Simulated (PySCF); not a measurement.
Screening by computed properties: pick the candidate that meets the target.

Each SMILES stands for a single optimised conformer of the isolated species, non-relativistic unless stated; the electronic structure was computed with PySCF and density fitting.

The conformers computed, where there is a choice (atom-mapped SMILES and torsion angles):
- `[CH:1]#[C:2]/[CH:3]=[C:4]/[C@@H:5]([C:6]#[CH:7])[CH2:8][CH3:9]`: C3–C4–C5–C6 -8°, C4–C5–C8–C9 173°
- `[CH2:1][CH2:2][C@H:3]([Cl:4])[CH2:5][CH:6]([F:7])[F:8]`: C1–C2–C3–Cl4 63°, C2–C3–C5–C6 -174°, C3–C5–C6–F7 -176°
- `[N:1]#[C:2][CH2:3][CH2:4][SiH:5][SiH2:6][C:7]#[N:8]`: C2–C3–C4–Si5 -60°, C3–C4–Si5–Si6 176°, C4–Si5–Si6–C7 49°
- `[H]/[C:1]=[C:2](/[Cl:3])[C:4](=[O:5])[SiH3:6]`: C1–C2–C4–O5 0°

Question: Wanted: isotropic g value between 2.0024 and 2.003 (unrestricted B3LYP/pcH-1, mean-field spin–orbit) and smallest rotational constant above 0.8 GHz (GFN2-xTB), at GFN2-xTB geometries. Which candidate meets both?
A. `FC(C[C@@H](Cl)C[CH2])F` [radical]
B. `N#CCC[SiH][SiH2]C#N` [radical]
C. `C#C/C=[C]/[C@@H](C#C)CC` [radical]
D. `[H]/[C]=C(/Cl)C(=O)[SiH3]` [radical]

Answer: A. Computed values:
| species | isotropic g value | smallest rotational constant |
| --- | --- | --- |
| [H]/[C]=C(/Cl)C(=O)[SiH3] [radical] | 2.00159 | 1.283 GHz |
| C#C/C=[C]/[C@@H](C#C)CC [radical] | 2.00218 | 0.662 GHz |
| FC(C[C@@H](Cl)C[CH2])F [radical] | 2.00268 | 0.845 GHz |
| N#CCC[SiH][SiH2]C#N [radical] | 2.00381 | 0.524 GHz |

Cost: 4 timed runs behind this (inputs of 10 to 18 atoms) needed 69 s to 1.9 min of wall time each, on one thread of various Arm Neoverse and Intel Xeon processors. The hosts were shared, so the times are rough.
